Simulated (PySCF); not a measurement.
Isomers of C6H16O2Sn, from PBE0-D3(BJ)/def2-SVP geometry optimisation, gas phase, def2 core potentials past Kr in PySCF. One conformer each, no zero-point energy, no frequencies.

**Question.** Which isomer lies lower at this level?
A. SnEt2(OMe)2 (`C[CH2][Sn]([CH2]C)([O]C)[O]C`): A = 1110, B = 843.0, C = 791.9 MHz, dipole 2.93 D
B. SnH2(OiPr)2 (`[H][Sn]([H])([O]C(C)C)[O]C(C)C`): A = 1130, B = 711.8, C = 506.3 MHz, dipole 0.56 D

**Answer.** B. That is SnH2(OiPr)2 (`CC(C)[O][SnH2][O]C(C)C`), 7.6 kcal/mol below the other.

```json
{"SMILES": "[H][Sn]([H])([O]C(C)C)[O]C(C)C", "mapped SMILES": "–", "E (Eh)": "-602.30138", "relative (kcal/mol)": "0.0", "relative (kJ/mol)": "0.0", "dipole (D)": "0.56"}
{"SMILES": "C[CH2][Sn]([CH2]C)([O]C)[O]C", "mapped SMILES": "–", "E (Eh)": "-602.28932", "relative (kcal/mol)": "7.6", "relative (kJ/mol)": "31.7", "dipole (D)": "2.93"}
```

Two timed runs behind this (PBE0-D3(BJ)/def2-SVP geometry optimisation; inputs of 25 atoms) took 16 min of wall time each, on one thread of AMD EPYC or Arm Neoverse V1. The hosts were shared with other jobs.
